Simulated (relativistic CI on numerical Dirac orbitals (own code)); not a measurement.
Computed by Dirac-Coulomb-Breit CI, KLI orbitals optimised for each configuration, a model potential for QED, unscaled Slater integrals (own radial code, finite nucleus).

Configuration list (outside the closed core [Ne]): 3s²3p⁶3d⁸, 3s²3p⁵3d⁹, 3s²3p⁴3d¹⁰, 3s3p⁶3d⁹, 3p⁶3d¹⁰, 3s3p⁵3d¹⁰, 3s²3p⁶3d⁷4s, 3s²3p⁶3d⁷4p, 3s²3p⁴3d⁹4s, 3s²3p⁶3d⁷4d, 3s²3p⁵3d⁸4s, 3s²3p⁴3d⁹4p, 3s²3p⁶3d⁷4f, 3s²3p⁴3d⁹4d, 3s²3p⁵3d⁸4p, 3s²3p⁶3d⁶4s², 3s3p⁵3d⁹4s, 3s²3p⁵3d⁸4d, 3s²3p⁶3d⁶4s4p, 3s3p⁵3d⁹4p, 3s²3p⁵3d⁸4f, 3s3p⁶3d⁸4s, 3s²3p⁶3d⁷5s, 3s²3p⁶3d⁶4s4d, 3s3p⁵3d⁹4d, 3s²3p⁶3d⁶4p², 3s²3p⁵3d⁷4s², 3s²3p⁶3d⁷5p, 3p⁶3d⁹4s, 3s²3p⁶3d⁶4p4d, 3s3p⁶3d⁸4p, 3s²3p⁶3d⁷5d, 3s²3p⁵3d⁷4s4p, 3s²3p⁶3d⁷5f, 3p⁶3d⁹4p, 3s²3p⁶3d⁷5g. Levels of other configurations are missing.

At this charge energies of transitions that change n are usually good to better than 1 %, and those within a shell (Δn = 0) to a few per cent.

Outline of the computed level scheme of Cm LXXI. Lowest level of each configuration: 3s²3p⁶3d⁸ ³F4 at 0.00 eV; 3s²3p⁵3d⁹ ³F°4 at 749.64 eV; 3s²3p⁴3d¹⁰ ³P2 at 1543.66 eV; 3s3p⁶3d⁹ ³D3 at 2306.64 eV; 3s3p⁵3d¹⁰ ³P°2 at 3059.74 eV; 3s²3p⁶3d⁷4s ⁵F5 at 3083.48 eV; 3s²3p⁶3d⁷4p ³F°4 at 3235.30 eV.

Some strong electric-dipole decays among the lowest 45 levels: 3s²3p⁴3d¹⁰ ¹D2 → 3s²3p⁵3d⁹ ³F°3 (4.4e+13 s⁻¹); 3s3p⁵3d¹⁰ ¹P°1 → 3s²3p⁴3d¹⁰ ³P2 (4.0e+13 s⁻¹); 3s²3p⁵3d⁹ ³D°1 → 3s²3p⁶3d⁸ ³F2 (3.9e+13 s⁻¹); 3s²3p⁵3d⁹ ³F°3 → 3s²3p⁶3d⁸ ¹G4 (3.2e+13 s⁻¹); 3s3p⁶3d⁹ ³D3 → 3s²3p⁵3d⁹ ³F°4 (3.1e+13 s⁻¹); 3s3p⁵3d¹⁰ ³P°2 → 3s²3p⁴3d¹⁰ ³P2 (2.4e+13 s⁻¹); 3s3p⁶3d⁹ ³D2 → 3s²3p⁵3d⁹ ³F°3 (2.3e+13 s⁻¹); 3s²3p⁵3d⁹ ³F°2 → 3s²3p⁶3d⁸ ³F2 (2.2e+13 s⁻¹).

LS names give the leading component of a level, which can be under half, so a name can repeat, a term be missing and a line seem to break the LS rules.

The calculation behind this took 8.8 s (wall time) on one thread (processor not recorded).
